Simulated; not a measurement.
Reactions of BrGaH$_{2}$O, SMILES `[OH][GaH][Br]`.

Isolated molecules relaxed with PBE0-D4/def2-TZVP; ΔE leaves out vibrations. CBS: MP2 limit from def2 TZ/QZ plus the TZ coupled-cluster correction, frozen cores. This one scheme is used for every species, atoms too. DFT in def2-TZVPP. Open shells (•) are unrestricted, without spin–orbit coupling. Spin–orbit coupling would lower the free atoms: a little for Cl. def2 core potentials past Kr. Bonds to Br, Ga, In, Se, Ti are less sure, by a few kJ/mol each and by 10 to 20 or more in all where they break to atoms, as the def2 sets lack core-valence functions. Scalar relativity is left out up to krypton. One conformer a species, not always the lowest.

| reaction | CCSD(T)/CBS(def2) (eV) |
| --- | --- |
| `[OH][GaH][Br]` + `[Cl][Ti]([Cl])([Cl])[Cl]` → `[OH][GaH][Cl]` + `[Cl][Ti]([Cl])([Cl])[Br]` | 0.06 |
| `[OH][GaH][Br]` + `COC` → `CO[CH2][GaH][OH]` + HBr | ? |
| `[OH][GaH][Br]` + H₂Se → `[OH][GaH][SeH]` + HBr | 0.29 |
| `[OH][GaH][Br]` + `[OH][In]([OH])[O][SiH3]` → `[OH][Ga]([Br])[O][SiH3]` + `[OH][InH][OH]` | -0.29 |
| `[OH][GaH][Br]` + Cl• → `[OH][Ga][Br]`• + HCl | ? |
| `[OH][GaH][Br]` + `F[C@H]1C[Si@@H]1Br` → `[OH][Ga]([Br])[Br]` + `FC1C[SiH2]1` | -0.26 |

**Question.** Fill in the missing values. (Estimate.)

**Answer.** Computed: `[OH][GaH][Br]` + `COC` → `CO[CH2][GaH][OH]` + HBr: +1.66 eV; `[OH][GaH][Br]` + Cl• → `[OH][Ga][Br]`• + HCl: -0.94 eV.

Largest T1 diagnostic: 0.025, for `[Cl][Ti]([Cl])([Cl])[Cl]`.

Wall-clock times of runs on species here (2 to 12 atoms): PBE0-D4/def2-TZVPP single point (17 runs), 0.2 to 8.5 s each on 2 to 4 threads; PBE0-D4/def2-TZVP vibrational analysis (15 runs), 1.5 s to 2.9 min each on 2 to 4 threads, plus one NVIDIA H100 GPU for one of the runs. They ran on various AMD EPYC, Arm Neoverse and Intel Xeon processors (where recorded). Some hosts and some GPUs were shared, so the times are rough. The program was a development build.
